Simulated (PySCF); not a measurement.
**Bond length, frequency and bond energy of ThC by level of theory**

State: triplet, about 0.3 electrons in the 5f shell (Mulliken). Set-up: basis Th ANO-RCC-VDZP, C ANO-RCC-VDZP; spin-free X2C with a Gaussian nucleus; PySCF 2.14. De refers to Th (6d2 7s2) + C in their high-spin ground configurations, without counterpoise correction. The functionals are run spin-unrestricted. A positive dipole means Th(−)C(+). Levels whose curve was spin-contaminated or gave no clean fit are not listed.

```tsv
Level	Re (Å)	ωe (cm⁻¹)	De (eV)	μ (D)	CPU s a point (SCF and correlation, without the integrals)
PBE	1.994	829	5.61	-4.64	5.1
revPBE	1.999	822	5.34	-4.62	3.5
r²SCAN	1.985	849	5.15	-4.75	6.9
r²SCANh	1.979	863	5.02	-4.88	8.2
PBE0	1.973	871	5.19	-4.98	11
```

(1) What does a quarter of exact exchange do here, going from PBE to PBE0?

These are scalar-relativistic numbers at best; spin–orbit coupling would shift them, the dissociation energy most. The state is the lowest single determinant that the PBE0 search found; with open d or f shells the true ground state can be another one.

The whole job (state search and all levels along the bond) took about 22 min on 2 threads of Arm Neoverse V2 (shared host), peak memory 2.5 GiB.

## Answers

(1) PBE0 less PBE: -2.1 pm in Re, +5.1 % in ωe, -0.42 eV in De. Exact exchange removes part of the self-interaction that spreads semilocal densities, and in most molecules shortens and stiffens the bond and lowers De.
